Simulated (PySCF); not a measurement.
CH7GaP2. Atoms are numbered in the order given.

```xyz
11

Ga    -0.1942    -0.2134    -0.0604
C     -1.6069    -1.5645    -0.2836
H     -1.3208    -2.2501    -1.0996
H     -2.5717    -1.1083    -0.5528
H     -1.7354    -2.1693     0.6273
P     -0.4132     1.8951    -1.0071
H     -0.8530     1.4041    -2.2753
H      0.9553     2.0159    -1.3959
P      1.5369    -0.5599     1.4479
H      2.5573    -0.0075     0.6158
H      1.7726    -1.9099     1.0421
```

The structure is a stationary point at r2SCAN-D4/def2-SVP. The structure was generated by enumeration; whether it is a known compound was not checked. One conformer was computed; it need not be the lowest.

These are M06-2X/def2-TZVP (PySCF) values and carry that method's errors.

ESP charges are fitted to the potential on shells at 1.4 to 2.0 van der Waals radii. Atomic charges (e):

```
atom  meta-Löwdin  Löwdin  Mulliken  ESP fit    IAO
----  -----------  ------  --------  -------  -----
Ga1          0.52   -0.03      0.49     0.61   0.61
C2          -0.59   -0.53     -0.67    -0.59  -0.75
H3           0.13    0.14      0.16     0.11   0.16
H4           0.12    0.13      0.16     0.14   0.15
H5           0.13    0.13      0.16     0.14   0.15
P6          -0.20    0.02     -0.31    -0.31  -0.15
H7           0.02    0.03      0.08     0.05  -0.01
H8           0.02    0.03      0.08     0.05   0.00
P9          -0.20    0.02     -0.31    -0.32  -0.15
H10          0.02    0.03      0.08     0.06   0.00
H11          0.02    0.03      0.08     0.05  -0.01
```
